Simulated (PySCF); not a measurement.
Someone meant to run SVWN5/3-21G in PySCF on Cl$_{2}$Zn (SMILES [Cl][Zn][Cl]), singlet, geometry from GFN2-xTB (such geometries of metal compounds can be far from the true shape).

Input for PySCF:
```python
from pyscf import gto, scf, dft

mol = gto.Mole()
mol.atom = '''
    Zn    0.10825094    0.38059368    0.21210131
    Cl    1.30904056   -0.00597581   -1.49586408
    Cl   -1.50007163   -0.66566009    1.12156766
'''
mol.basis = '3-21g'
mol.verbose = 4
mol.charge = 1
mol.build()

mf = dft.RKS(mol)
mf.xc = 'lda,vwn'
mf.kernel()
```

It wrote (shortened):

```
Traceback (most recent call last):
  File "input.py", line 12, in <module>
  File "site-packages/pyscf/gto/mole.py", line 2604, in build
  File "site-packages/pyscf/gto/mole.py", line 2392, in nelec
RuntimeError: Electron number 63 and spin 0 are not consistent
Note mol.spin = 2S = Nalpha - Nbeta, not 2S+1
```

Problem. Find the mistake and give the fix.

Solution. The charge was typed as 1. The program stops before any SCF cycle: `RuntimeError: Electron number 63 and spin 0 are not consistent`. Mend: charge=0.
```diff
 mol.basis = '3-21g'
-mol.charge = 1
 mol.build()
```
The mended run converges to -2680.73912 Eh.
